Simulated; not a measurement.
Ideal-gas functions of H4NO3Si (`[NH][Si](O)(O)O`) radical at 500 K and 1 bar, from a frequency run at PBE0-D4/def2-TZVP.

Molar mass 94.12 g/mol, point group C1 (symmetry number 1), electronic degeneracy 2, moments of inertia 122.92, 127.605, 131.431 u Å². Harmonic wavenumbers (cm⁻¹, unscaled): 132, 167, 198, 252, 267, 321, 343, 360, 381, 741, 799, 806, 826, 833, 941, 970, 998, 3501, 3921, 3924, 3928.

Use S(trans) = R[1.5 ln M + 2.5 ln T − 1.1517]; rotational temperatures θ = 24.2544 K / I; S(rot) = R[ln(√π/σ · √(T³/θAθBθC)) + 1.5]; for each mode x = 1.438777 ν̃/T, S = R[x/(eˣ − 1) − ln(1 − e⁻ˣ)] and H = RT x/(eˣ − 1); 1 cm⁻¹ = 0.0119627 kJ/mol; R = 8.31446 J/(mol·K).

Question: By hand: the entropy, in J/(mol·K).

Answer: Translation 176.3. Rotation: θ = 0.1973, 0.1901, 0.1845 K, giving 115.4. Vibration, mode by mode: 16.41, 14.49, 13.10, 11.17, 10.71, 9.26, 8.75, 8.38, 7.95, 3.43, 3.01, 2.96, 2.83, 2.79, 2.18, 2.04, 1.92, 0.00, 0.00, 0.00, 0.00, in all 121.4. Electronic 5.8. Sum 418.9 J/(mol·K).

Question: By hand: H − E and G − E in kJ/mol, counted from the electronic energy.

Answer: Zero-point energy ½ × 24609 × 0.0119627 = 147.2; thermal vibration 32.6; translation, rotation and pV give 4 RT = 16.6. H − E = 196.4 kJ/mol, and G − E = 196.4 − 500 × 418.9/1000 = -13.1 kJ/mol.

Vibration gives 29 % of the entropy, 16.4 J/(mol·K) of it from the mode under 150 cm⁻¹: soft modes count most, and the harmonic formula is weakest for them. The sum counts one conformer and one mirror image; others add a mixing term.

Wall-clock times of runs on this molecule (9 atoms): PBE0-D4/def2-TZVP vibrational analysis, 1.9 min; PBE0-D4/def2-TZVP relaxation, 2.1 min. They ran on 4 threads of Arm Neoverse V2. The hosts were shared with other jobs. The program was a development build.
